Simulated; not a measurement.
Polarisabilities and homonuclear dispersion coefficients (atomic units). Code: a radial shooting solver on a logarithmic mesh with Libxc functionals. Model: non-relativistic Kohn-Sham, PBE, spin-unpolarised, spherical densities, point nucleus. Response by self-consistent Sternheimer equations with the Hartree and adiabatic LDA kernel. For heavy and open-shell atoms this level of theory can miss by tens of per cent. "Uncoupled" leaves out the induced potential. Quadrupole and octupole values are given only where no p, d or f shell is open. The Sternheimer factor gamma scales a distant field gradient at the nucleus by 1 - gamma.

| species | configuration | alpha1 (bohr^3) | alpha1, uncoupled | alpha2 (bohr^5) | alpha3 (bohr^7) | C6 | C8 | Sternheimer gamma | recommended alpha1 |
|---|---|---|---|---|---|---|---|---|---|
| Zr+ | [Kr] 4d2 5s1 | 60.16 | 95.48 | - | - | 506.4 | - | - | - |
| Ga | [Ar] 3d10 4s2 4p1 | 68.19 | 91.22 | - | - | 572.2 | - | - | 50 +/- 3 |
| K | [Ar] 4s1 | 284.9 | 356.7 | 7315 | 277500 | 3768 | 561600 | -7.64 | 289.7 +/- 0.3 |
| Zr | [Kr] 4d2 5s2 | 122.1 | 253.5 | - | - | 1704 | - | - | 112 +/- 13 |
| Si+ | [Ne] 3s2 3p1 | 19.25 | 31.77 | - | - | 101.6 | - | - | - |
| Si | [Ne] 3s2 3p2 | 45.61 | 67.05 | - | - | 377.5 | - | - | 37.3 +/- 0.7 |
| Xe | [Xe] | 28.95 | 48.06 | 242.0 | 4106 | 309.3 | 13460 | -155 | 27.32 +/- 0.2 |
| I | [Kr] 4d10 5s2 5p5 | 34.62 | 56.68 | - | - | 378.4 | - | - | 32.9 +/- 1.3 |
| Al | [Ne] 3s2 3p1 | 70.56 | 102.0 | - | - | 623.4 | - | - | 57.8 +/- 1 |

Recommended values: Schwerdtfeger and Nagle, table of static dipole polarisabilities (2023 update), measured or computed.

Beside tabulated values, note that relativity, absent from the non-relativistic runs, is large for the heavy elements, and spin-unpolarised runs miss the spin-polarisation part of the exchange energy of open shells.

Time and hardware: 9 timed runs behind this needed 0.5 to 6.4 s of wall time each (median 0.96 s), on one thread (processor not recorded).
